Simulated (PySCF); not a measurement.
PySCF was given this input:
```python
from pyscf import gto, scf, dft

mol = gto.Mole()
mol.atom = '''
    O    -1.073710   -0.429261   -0.004282
    C    -0.046169    0.187518    0.001412
    O     1.150280    0.118270    0.001940
    H    -0.335546    1.362823    0.010264
'''
mol.basis = '6-31g*'
mol.charge = 0
mol.spin = 1
mol.verbose = 5
mol.build()

mf = dft.UKS(mol)
mf.xc = 'm062x'
mf.kernel()
```

### Question
What is the computed HOMO energy (M062X/6-31G* (PySCF))?

### Answer
-10.23 eV

### Question
What is the computed number of basis functions (M062X/6-31G*)?

### Answer
44

### Question
Estimate the Mulliken (on the basis functions themselves) charges in atom order that M062X/6-31G* returns for this input.

### Answer
O1 -0.33, C2 0.42, O3 -0.33, H4 0.24

### Question
What is the computed dipole moment (M062X/6-31G*)?

### Answer
1.67 D

### Question
What nuclear repulsion energy does M062X/6-31G* give?

### Answer
64.1669 Eh

These values belong to the state on which the SCF converged, which isn't shown to be the lowest.
